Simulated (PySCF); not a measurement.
Work out the structure from these simulated measurements.

Formula: C7H8O2.

| Item | Value |
| --- | --- |
| NMR, other nuclei | isotropic shieldings of nuclei other than C and H, by class: -90 (1 O), 129 (1 O) ppm [GIAO PBE0/pcSseg-1] |
| Polarisability | 89.9 au [PBE0/def2-SVPD] |
| UV, first state | lowest singlet excitation: 5.17 eV (240 nm, f = 0.240) [TDDFT PBE0/def2-SVPD] |
| 13C NMR | chemical shifts (computed TMS as zero) by class: 176.7 (1 C), 154.0 (1 C), 152.9 (1 C), 113.3 (1 C), 113.1 (1 C), 44.0 (1 C), 31.5 (1 C) ppm [GIAO PBE0/pcSseg-1] |
| Rotational structure | rotational constants A, B, C: 3.009, 1.249, 1.007 GHz [GFN2-xTB] |
| 1H NMR | chemical shifts (computed TMS as zero) by class: 6.10 (1 H), 5.77 (1 H), 5.76 (1 H), 5.51 (1 H), 5.30 (1 H), 3.66 (1 H), 3.46 (1 H), 2.73 (1 H) ppm [GIAO PBE0/pcSseg-1] |
| Dipole | 1.61 D [PBE0/def2-SVPD] |
| Triplet | lowest triplet excitation (Tamm–Dancoff): 2.92 eV [TDA PBE0/def2-SVPD] |

The electronic properties come from PySCF, for the isolated species, density fitting. Levels stand in brackets. One conformer (not necessarily the lowest) at the GFN2-xTB geometry, without solvent, vibrations or thermal averaging. Each NMR value is the plain mean over a class of atoms that symmetry, rotation or inversion makes alike.

Problem. What is the compound? Reason from the data.

Solution. Numbering: `[CH2:1]=[C:2]1[CH2:3][C@H:4]([C:5](=[O:6])[OH:7])[C:8]1=[CH2:9]`. Its formula, C7H8O2, gives 4 degrees of unsaturation: 1 ring and 3 π bonds in the structure found. 7 carbons fall into 7 classes; from least to most shielded: carboxylic acid carbon [C5] (176.7 ppm), fully substituted alkene carbon [C8] (154.0 ppm), fully substituted alkene carbon [C2] (152.9 ppm), terminal =CH2 carbon [C1] (113.3 ppm), terminal =CH2 carbon [C9] (113.1 ppm), sp3 carbon next to a carbonyl [C4] (44.0 ppm), allylic carbon [C3] (31.5 ppm). Hydrogen classes from least to most shielded: 1 H on an acid hydroxyl oxygen, O7 (6.10 ppm), 1 H on a terminal =CH2 carbon, C1 (5.77 ppm), 1 H on a terminal =CH2 carbon, C9 (5.76 ppm), 1 H on a terminal =CH2 carbon, C9 (5.51 ppm), 1 H on a terminal =CH2 carbon, C1 (5.30 ppm), 1 H on an sp3 carbon next to a carbonyl, C4 (3.66 ppm), 1 H on an allylic carbon, C3 (3.46 ppm), 1 H on an allylic carbon, C3 (2.73 ppm). The other shieldings belong to: -90 ppm, acid carbonyl oxygen [O6]; 129 ppm, acid hydroxyl oxygen [O7]. S1 is mainly HOMO→LUMO (weight 0.95); the largest Löwdin shares of the orbital it empties are 0.26 on a terminal =CH2 carbon, 0.23 on a terminal =CH2 carbon, 0.18 on a fully substituted alkene carbon and 0.15 on a fully substituted alkene carbon, of the orbital it fills 0.21 on a terminal =CH2 carbon, 0.19 on a terminal =CH2 carbon, 0.16 on a fully substituted alkene carbon and 0.14 on a fully substituted alkene carbon. The optimised geometry has point group C1 and is an asymmetric top. Structure: `C=C1C[C@H](C(=O)O)C1=C`. Computed isomers that give other values at the same levels: `Cc1cc(=O)cc(C)o1` (rotational constant A: 1.964 GHz; this holds for the one conformer computed); `O=C(O)C1=CC=CCC1` (13C chemical shifts (computed TMS as zero) by class: 171.4 (1 C), 145.0 (1 C), 142.9 (1 C), 131.8 (1 C), 131.3 (1 C), 26.8 (1 C), 22.7 (1 C) ppm); `OCc1ccc(O)cc1` (13C chemical shifts (computed TMS as zero) by class: 162.6 (1 C), 136.7 (1 C), 132.1 (2 C), 118.3 (2 C), 69.1 (1 C) ppm). The assignments are read from this structure; whether some other isomer fits the data as well wasn't checked. The mirror image fits equally.

The values belong to the conformer `[CH2:1]=[C:2]1[CH2:3][C@H:4]([C:5](=[O:6])[OH:7])[C:8]1=[CH2:9]`: C3–C4–C5–O6 -8°, H–O7–C5–C4 177°.

Cost: 5 timed runs behind this (inputs of 17 atoms) took 42 to 83 s of wall time each (median 49 s), on one thread of Arm Neoverse N1 (where recorded). Among them: PBE0/pcSseg-1 NMR shielding (3 runs), 42 to 78 s each; TDDFT PBE0/def2-SVPD, 83 s. This isn't a like-for-like benchmark. Some hosts were shared with other jobs.
